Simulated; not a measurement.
Reactions of CH₇AlFNSi (`N[SiH](F)[CH2][AlH2]`).

Isolated molecules relaxed with PBE0-D4/def2-TZVP; ΔE leaves out vibrations. CBS: MP2 limit from def2 TZ/QZ plus the TZ coupled-cluster correction, frozen cores. This one scheme is used for every species. DFT in def2-TZVPP. For As, Br outer-core shells are correlated without core-valence functions, which leaves a few kJ/mol of doubt a bond. Scalar relativity is left out up to krypton. Each species was taken in one conformer, which may not be the lowest. Close contacts that the SMILES don't draw, and that count in the energies: Al···F 2.03 Å in `N[SiH](F)[CH2][AlH2]`.

```
                                                                         reaction  r2SCAN-D4 (kJ/mol)  CCSD(T)/CBS(def2) (kJ/mol)
  `N[SiH](F)[CH2][AlH2]` + `CO[SiH](C)O` → `F[SiH2][CH2][AlH2]` + `CO[Si](C)(N)O`                  29                          24
                     `N[SiH](F)[CH2][AlH2]` + HBr → `N[SiH](F)Br` + `[CH3][AlH2]`                 -52                         -55
                              `N[SiH](F)[CH2][AlH2]` → `[CH3][Al]([F])[NH][SiH3]`                -100                        -105
`N[SiH](F)[CH2][AlH2]` + `O[AsH][SiH3]` → `F[SiH]([SiH3])[CH2][AlH2]` + `N[AsH]O`                 114                         117
                               `N[SiH](F)[CH2][AlH2]` → `F[CH2][AlH2]` + `N[SiH]`                 492                         480
                               `N[SiH](F)[CH2][AlH2]` → `[CH3][Al]([NH2])[SiH2]F`                  23                          22
```

Largest T1 diagnostic: 0.015, for `N[SiH]`.

Wall-clock times of runs on species here (2 to 15 atoms): PBE0-D4/def2-TZVPP single point (14 runs), 0.5 to 13 s each on 2 to 4 threads, plus one NVIDIA H100 GPU for 2 of the runs; PBE0-D4/def2-TZVP vibrational analysis (8 runs), 3.5 s to 2.9 min each on 2 threads. They ran on various AMD EPYC and Arm Neoverse processors (where recorded). Some hosts and some GPUs were shared with other jobs. The program was a development build.
